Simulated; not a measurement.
Species: BSi16H36 nanodot (central Si replaced) (charge 0, multiplicity 2).

Method: the program with PBE-D3(BJ)/def2-SVP. No frequencies were computed at this level.

Input:
```yaml
crystal:
  periodic: [false, false, false]
  atoms:
    - { symbol: B, position_ang: [-0.031714, -0.032206, -0.031922] }
    - { symbol: Si, position_ang: [-1.127043, -1.23518, 1.257639] }
    - { symbol: Si, position_ang: [-1.230085, 1.243766, -1.139754] }
    - { symbol: Si, position_ang: [1.232479, -1.144178, -1.240981] }
    - { symbol: Si, position_ang: [1.203706, 1.226544, 1.242802] }
    - { symbol: Si, position_ang: [-3.115115, -2.10225, 0.272237] }
    - { symbol: Si, position_ang: [-2.140447, 0.280173, -3.119958] }
    - { symbol: Si, position_ang: [-2.073187, -0.328481, 3.230144] }
    - { symbol: Si, position_ang: [-3.180011, 2.046813, -0.080099] }
    - { symbol: Si, position_ang: [0.172481, -3.068243, -2.166869] }
    - { symbol: Si, position_ang: [-0.035224, -3.179137, 2.032009] }
    - { symbol: Si, position_ang: [-0.260583, 3.182211, -2.098718] }
    - { symbol: Si, position_ang: [0.063133, 3.044366, 2.237106] }
    - { symbol: Si, position_ang: [3.17858, -2.150314, -0.341749] }
    - { symbol: Si, position_ang: [2.086649, -0.06822, -3.159758] }
    - { symbol: Si, position_ang: [2.246387, 0.113373, 3.048679] }
    - { symbol: Si, position_ang: [3.050973, 2.233224, 0.162416] }
    - { symbol: H, position_ang: [-3.083476, -3.56699, 0.219446] }
    - { symbol: H, position_ang: [-3.330073, -1.61566, -1.092062] }
    - { symbol: H, position_ang: [-4.315338, -1.761771, 1.040135] }
    - { symbol: H, position_ang: [-1.668324, -1.083446, -3.364295] }
    - { symbol: H, position_ang: [-1.829011, 1.055934, -4.323903] }
    - { symbol: H, position_ang: [-3.604427, 0.226699, -3.053892] }
    - { symbol: H, position_ang: [-1.079142, 0.110081, 4.214403] }
    - { symbol: H, position_ang: [-2.944531, 0.821225, 2.982279] }
    - { symbol: H, position_ang: [-2.910204, -1.313807, 3.929173] }
    - { symbol: H, position_ang: [-2.97501, 2.795553, 1.160474] }
    - { symbol: H, position_ang: [-3.943186, 2.947825, -0.955685] }
    - { symbol: H, position_ang: [-4.099813, 0.950159, 0.250572] }
    - { symbol: H, position_ang: [0.882588, -4.316113, -1.876657] }
    - { symbol: H, position_ang: [0.099664, -2.992096, -3.629079] }
    - { symbol: H, position_ang: [-1.19486, -3.237981, -1.669324] }
    - { symbol: H, position_ang: [1.180814, -2.94088, 2.811439] }
    - { symbol: H, position_ang: [0.347581, -4.06295, 0.922773] }
    - { symbol: H, position_ang: [-0.89724, -3.994201, 2.899573] }
    - { symbol: H, position_ang: [0.224534, 4.146136, -1.106789] }
    - { symbol: H, position_ang: [0.872103, 2.896201, -2.979905] }
    - { symbol: H, position_ang: [-1.228577, 3.918572, -2.923198] }
    - { symbol: H, position_ang: [0.982239, 3.765859, 3.128357] }
    - { symbol: H, position_ang: [-0.40986, 4.041453, 1.271934] }
    - { symbol: H, position_ang: [-1.0924, 2.697277, 3.063235] }
    - { symbol: H, position_ang: [4.160558, -1.16896, 0.128975] }
    - { symbol: H, position_ang: [3.876312, -2.945752, -1.362652] }
    - { symbol: H, position_ang: [2.944978, -3.066263, 0.775097] }
    - { symbol: H, position_ang: [2.865904, 1.13941, -2.879119] }
    - { symbol: H, position_ang: [2.988139, -0.940662, -3.925923] }
    - { symbol: H, position_ang: [1.031364, 0.325976, -4.102188] }
    - { symbol: H, position_ang: [3.157344, 1.0512, 3.720652] }
    - { symbol: H, position_ang: [3.069546, -1.032731, 2.663044] }
    - { symbol: H, position_ang: [1.337484, -0.36317, 4.094689] }
    - { symbol: H, position_ang: [3.762623, 3.058514, 1.149434] }
    - { symbol: H, position_ang: [4.036592, 1.264987, -0.325323] }
    - { symbol: H, position_ang: [2.753278, 3.125179, -0.956838] }
basis:
  gaussian: { orbitals: def2-svp }
hamiltonian:
  xc: pbe
  dispersion: d3bj
relax:
  max_steps: 150
  f_tol: 0.02
scf:
  lower_state_search: light
magnetization:
  spin_polarized: true
  initial_magnetization: 1
```

Output:

```
[...]
5378 factors; their error is unknown
mean field evaluation 1: about -127186.1694 eV, gradient 3.2e1 eV
mean field evaluation 2: about -127183.2554 eV, gradient 3.7e1 eV
mean field evaluation 4: about -127194.1307 eV, gradient 7.5e0 eV
mean field evaluation 8: about -127194.5511 eV, gradient 5.2e-1 eV
mean field evaluation 16: about -127194.0540 eV, gradient 2.2e-3 eV
mean field evaluation 32: about -127192.8754 eV, gradient 6.8e0 eV
mean field evaluation 64: about -127193.7313 eV, gradient 1.7e0 eV
mean field -127194.05399997 eV, -4674.2952692726 hartree, gradient 1.5e-5 eV, S^2 0.751720; 10 other end points of the search recorded, 0 dependent functions left out
reference -127194.05408375 eV, -4674.2952723512 hartree; 133, 132 occupied and 349, 350 virtual orbitals, 5378 factors
relax step   1: F+E_penalty+E_count = -127196.95196420 eV  Δ(F+E_penalty+E_count) = +0.000e0 eV  max|allowed force component| = 7.640e-1 eV/Å  Δτ_max = 0.0000 Å  (190 SCF iters, accepted)
these checks for a lower state are left out or cut short: starts, cluster_reference, orbital_swaps, neighbouring_geometries, increment
5378 factors; their error is unknown
mean field -127194.72548697 eV, -4674.3199459646 hartree, gradient 2.4e-5 eV, S^2 0.751947; 0 other end points of the search recorded, 0 dependent functions left out
reference -127194.72556980 eV, -4674.3199490086 hartree; 133, 132 occupied and 349, 350 virtual orbitals, 5378 factors
relax step   2: F+E_penalty+E_count = -127197.72946527 eV  Δ(F+E_penalty+E_count) = -7.775e-1 eV  max|allowed force component| = 2.983e-1 eV/Å  Δτ_max = 0.1942 Å  (44 SCF iters, accepted)
these checks for a lower state are left out or cut short: starts, cluster_reference, orbital_swaps, neighbouring_geometries, increment
5378 factors; their error is unknown
mean field -127194.84739301 eV, -4674.3244259291 hartree, gradient 2.2e-5 eV, S^2 0.751843; 0 other end points of the search recorded, 0 dependent functions left out
reference -127194.84747638 eV, -4674.3244289929 hartree; 133, 132 occupied and 349, 350 virtual orbitals, 5378 factors
relax step   3: F+E_penalty+E_count = -127197.81328274 eV  Δ(F+E_penalty+E_count) = -8.382e-2 eV  max|allowed force component| = 1.081e-1 eV/Å  Δτ_max = 0.0842 Å  (41 SCF iters, accepted)
these checks for a lower state are left out or cut short: starts, cluster_reference, orbital_swaps, neighbouring_geometries, increment
5378 factors; their error is unknown
mean field -127194.85602748 eV, -4674.3247432399 hartree, gradient 2.1e-5 eV, S^2 0.751853; 0 other end points of the search recorded, 0 dependent functions left out
reference -127194.85611083 eV, -4674.3247463031 hartree; 133, 132 occupied and 349, 350 virtual orbitals, 5378 factors
relax step   4: F+E_penalty+E_count = -127197.83537779 eV  Δ(F+E_penalty+E_count) = -2.210e-2 eV  max|allowed force component| = 7.705e-2 eV/Å  Δτ_max = 0.0334 Å  (40 SCF iters, accepted)
these checks for a lower state are left out or cut short: starts, cluster_reference, orbital_swaps, neighbouring_geometries, increment
5378 factors; their error is unknown
mean field evaluation 96: about -127195.3586 eV, gradient 2.4e0 eV
mean field -127194.86909548 eV, -4674.3252234800 hartree, gradient 3.3e-5 eV, S^2 0.751901; 0 other end points of the search recorded, 0 dependent functions left out
reference -127194.86917899 eV, -4674.3252265491 hartree; 133, 132 occupied and 349, 350 virtual orbitals, 5378 factors
relax step   5: F+E_penalty+E_count = -127197.85334447 eV  Δ(F+E_penalty+E_count) = -1.797e-2 eV  max|allowed force component| = 1.406e-1 eV/Å  Δτ_max = 0.0502 Å  (39 SCF iters, accepted)
these checks for a lower state are left out or cut short: starts, cluster_reference, orbital_swaps, neighbouring_geometries, increment
5378 factors; their error is unknown
mean field -127194.87800944 eV, -4674.3255510619 hartree, gradient 2.0e-5 eV, S^2 0.752227; 0 other end points of the search recorded, 0 dependent functions left out
reference -127194.87809331 eV, -4674.3255541443 hartree; 133, 132 occupied and 349, 350 virtual orbitals, 5378 factors
relax step   6: F+E_penalty+E_count = -127197.87232830 eV  Δ(F+E_penalty+E_count) = -1.898e-2 eV  max|allowed force component| = 2.440e-1 eV/Å  Δτ_max = 0.1918 Å  (41 SCF iters, accepted)
these checks for a lower state are left out or cut short: starts, cluster_reference, orbital_swaps, neighbouring_geometries, increment
5378 factors; their error is unknown
mean field -127194.91042614 eV, -4674.3267423537 hartree, gradient 1.7e-5 eV, S^2 0.752124; 0 other end points of the search recorded, 0 dependent functions left out
reference -127194.91051009 eV, -4674.3267454388 hartree; 133, 132 occupied and 349, 350 virtual orbitals, 5378 factors
relax step   7: F+E_penalty+E_count = -127197.89548384 eV  Δ(F+E_penalty+E_count) = -2.316e-2 eV  max|allowed force component| = 1.721e-1 eV/Å  Δτ_max = 0.0699 Å  (40 SCF iters, accepted)
these checks for a lower state are left out or cut short: starts, cluster_reference, orbital_swaps, neighbouring_geometries, increment
5378 factors; their error is unknown
mean field -127194.91018030 eV, -4674.3267333192 hartree, gradient 1.9e-5 eV, S^2 0.752300; 0 other end points of the search recorded, 0 dependent functions left out
reference -127194.91026426 eV, -4674.3267364048 hartree; 133, 132 occupied and 349, 350 virtual orbitals, 5378 factors
relax step   8: F+E_penalty+E_count = -127197.90836713 eV  Δ(F+E_penalty+E_count) = -1.288e-2 eV  max|allowed force component| = 2.395e-1 eV/Å  Δτ_max = 0.2000 Å  (41 SCF iters, accepted)
these checks for a lower state are left out or cut short: starts, cluster_reference, orbital_swaps, neighbouring_geometries, increment
5378 factors; their error is unknown
mean field evaluation 128: about -127194.9277 eV, gradient 2.2e-1 eV
mean field -127194.92801179 eV, -4674.3273886144 hartree, gradient 1.2e-5 eV, S^2 0.752270; 0 other end points of the search recorded, 0 dependent functions left out
reference -127194.92809580 eV, -4674.3273917017 hartree; 133, 132 occupied and 349, 350 virtual orbitals, 5378 factors
relax step   9: F+E_penalty+E_count = -127197.92043710 eV  Δ(F+E_penalty+E_count) = -1.207e-2 eV  max|allowed force component| = 8.273e-2 eV/Å  Δτ_max = 0.0854 Å  (39 SCF iters, accepted)
these checks for a lower state are left out or cut short: starts, cluster_reference, orbital_swaps, neighbouring_geometries, increment
5378 factors; their error is unknown
mean field -127194.93563400 eV, -4674.3276687255 hartree, gradient 2.2e-5 eV, S^2 0.752257; 0 other end points of the search recorded, 0 dependent functions left out
reference -127194.93571802 eV, -4674.3276718131 hartree; 133, 132 occupied and 349, 350 virtual orbitals, 5378 factors
relax step  10: F+E_penalty+E_count = -127197.92308936 eV  Δ(F+E_penalty+E_count) = -2.652e-3 eV  max|allowed force component| = 2.487e-2 eV/Å  Δτ_max = 0.0259 Å  (38 SCF iters, accepted)
these checks for a lower state are left out or cut short: starts, cluster_reference, orbital_swaps, neighbouring_geometries, increment
5378 factors; their error is unknown
mean field -127194.93469345 eV, -4674.3276341611 hartree, gradient 2.6e-5 eV, S^2 0.752277; 0 other end points of the search recorded, 0 dependent functions left out
reference -127194.93477745 eV, -4674.3276372480 hartree; 133, 132 occupied and 349, 350 virtual orbitals, 5378 factors
relax step  11: F+E_penalty+E_count = -127197.92431770 eV  Δ(F+E_penalty+E_count) = -1.228e-3 eV  max|allowed force component| = 1.883e-2 eV/Å  Δτ_max = 0.0245 Å  (33 SCF iters, accepted)
5378 factors; their error is unknown
mean field evaluation 160: about -127194.9347 eV, gradient 3.8e-2 eV
mean field evaluation 192: about -127194.7502 eV, gradient 4.1e0 eV
mean field -127194.93469345 eV, -4674.3276341611 hartree, gradient 2.6e-5 eV, S^2 0.752277; 5 other end points of the search recorded, 0 dependent functions left out
reference -127194.93477745 eV, -4674.3276372480 hartree; 133, 132 occupied and 349, 350 virtual orbitals, 5378 factors
Total energy: -127197.92440170 eV, -4674.4375039126 hartree
Atom 0 at     0.042665     0.040398    -0.140737 Å, force    -0.002783    -0.002950     0.018834 eV/Å
Atom 1 at    -0.923505    -1.090989     1.307383 Å, force    -0.006860     0.001625    -0.013641 eV/Å
Atom 2 at    -1.164137     1.271200    -1.192575 Å, force     0.000286    -0.001056    -0.000643 eV/Å
Atom 3 at     1.237196    -1.148942    -1.252195 Å, force     0.009699    -0.005316    -0.000390 eV/Å
Atom 4 at     0.983819     1.077173     1.383479 Å, force    -0.005382    -0.002142    -0.004129 eV/Å
Atom 5 at    -2.928673    -1.923032     0.264606 Å, force    -0.000415     0.004369    -0.001957 eV/Å
Atom 6 at    -2.052960     0.294579    -3.170987 Å, force    -0.000877    -0.001290    -0.002609 eV/Å
Atom 7 at    -1.984186    -0.244588     3.249863 Å, force     0.004185     0.002600     0.002891 eV/Å
Atom 8 at    -3.110684     2.067208    -0.118016 Å, force     0.001605    -0.000233    -0.001309 eV/Å
Atom 9 at     0.214478    -3.101948    -2.144722 Å, force    -0.001757     0.000349    -0.000480 eV/Å
Atom 10 at     0.045518    -3.119466     2.027631 Å, force     0.002762     0.005118     0.001778 eV/Å
Atom 11 at    -0.313746     3.267038    -2.135842 Å, force    -0.001480    -0.001567    -0.002079 eV/Å
Atom 12 at    -0.004423     2.978677     2.379262 Å, force    -0.003723    -0.000712    -0.003506 eV/Å
Atom 13 at     3.182713    -2.147746    -0.348002 Å, force    -0.000576    -0.002046     0.002066 eV/Å
Atom 14 at     2.019001    -0.135441    -3.239254 Å, force     0.000491     0.001215    -0.000887 eV/Å
Atom 15 at     2.197405     0.016456     3.116797 Å, force    -0.002435    -0.002513    -0.002273 eV/Å
Atom 16 at     2.799853     2.108258     0.216760 Å, force    -0.004746     0.003212     0.001642 eV/Å
Atom 17 at    -2.860406    -3.427716     0.284556 Å, force     0.000652    -0.001175     0.001954 eV/Å
Atom 18 at    -3.099875    -1.438348    -1.144882 Å, force    -0.002109    -0.000315    -0.001456 eV/Å
Atom 19 at    -4.107914    -1.487216     1.093099 Å, force    -0.000031    -0.000887     0.002791 eV/Å
Atom 20 at    -1.570931    -1.115856    -3.383419 Å, force     0.001456    -0.000321     0.001819 eV/Å
Atom 21 at    -1.667776     1.108508    -4.379611 Å, force    -0.000750     0.000133    -0.001312 eV/Å
Atom 22 at    -3.559326     0.269077    -3.096223 Å, force     0.000211     0.000121     0.001933 eV/Å
Atom 23 at    -1.053279     0.247102     4.323029 Å, force     0.000479     0.002350     0.001100 eV/Å
Atom 24 at    -2.984704     0.825774     2.915684 Å, force    -0.000638    -0.001101    -0.000296 eV/Å
Atom 25 at    -2.730625    -1.441721     3.784174 Å, force     0.001073     0.000631     0.000342 eV/Å
Atom 26 at    -2.831099     2.884107     1.114752 Å, force     0.000176     0.000653    -0.000287 eV/Å
Atom 27 at    -3.844513     2.941972    -1.102267 Å, force    -0.001678    -0.000240     0.000698 eV/Å
Atom 28 at    -4.028864     0.938932     0.273653 Å, force     0.001909    -0.000922    -0.000018 eV/Å
Atom 29 at     1.026209    -4.312026    -1.756458 Å, force     0.000427    -0.000414    -0.001299 eV/Å
Atom 30 at     0.169233    -3.039030    -3.649109 Å, force    -0.000573     0.001321    -0.000903 eV/Å
Atom 31 at    -1.186185    -3.305600    -1.634942 Å, force    -0.003756    -0.000030     0.002333 eV/Å
Atom 32 at     1.280896    -2.973823     2.869158 Å, force     0.002815    -0.002071    -0.000396 eV/Å
Atom 33 at     0.337894    -4.010379     0.851557 Å, force     0.000415    -0.001942    -0.001308 eV/Å
Atom 34 at    -1.026479    -3.771496     2.864594 Å, force     0.001212     0.002588    -0.002198 eV/Å
Atom 35 at     0.121078     4.281433    -1.112349 Å, force    -0.001364     0.000088     0.002295 eV/Å
Atom 36 at     0.825776     3.007031    -3.083801 Å, force     0.001819     0.001364     0.001892 eV/Å
Atom 37 at    -1.457261     3.857499    -2.921923 Å, force     0.000628    -0.001488    -0.001827 eV/Å
Atom 38 at     1.079671     3.545715     3.261051 Å, force    -0.000716    -0.002883     0.003086 eV/Å
Atom 39 at    -0.360515     4.002347     1.338445 Å, force     0.005772     0.001096     0.000855 eV/Å
Atom 40 at    -1.206830     2.693550     3.232354 Å, force     0.000167     0.002520    -0.004391 eV/Å
Atom 41 at     4.212006    -1.168252     0.145901 Å, force     0.001919     0.001427    -0.002060 eV/Å
Atom 42 at     3.794556    -2.933822    -1.480647 Å, force    -0.002868    -0.000287    -0.001613 eV/Å
Atom 43 at     2.878016    -3.111047     0.766888 Å, force     0.000278     0.000503     0.001635 eV/Å
Atom 44 at     2.878522     1.073232    -2.982753 Å, force     0.004177     0.001160     0.000957 eV/Å
Atom 45 at     2.842709    -1.153560    -3.986066 Å, force    -0.002842     0.000303     0.000448 eV/Å
Atom 46 at     0.869893     0.279177    -4.120484 Å, force    -0.000731     0.003600     0.000879 eV/Å
Atom 47 at     3.061964     1.106393     3.699223 Å, force    -0.002951     0.001037     0.000402 eV/Å
Atom 48 at     3.092995    -1.068255     2.588868 Å, force     0.002896     0.002118    -0.001016 eV/Å
Atom 49 at     1.332077    -0.539500     4.213055 Å, force     0.002019    -0.003093    -0.000921 eV/Å
Atom 50 at     3.451743     3.036202     1.212054 Å, force    -0.004034    -0.000141    -0.002271 eV/Å
Atom 51 at     3.793652     1.085394    -0.246776 Å, force     0.002377     0.001641     0.002878 eV/Å
Atom 52 at     2.296510     2.902436    -0.951760 Å, force     0.004170    -0.006006     0.001969 eV/Å
Dipole moment:     0.031827     0.021357     0.289118 e Å
```

Cost: very roughly 50 core-minutes.
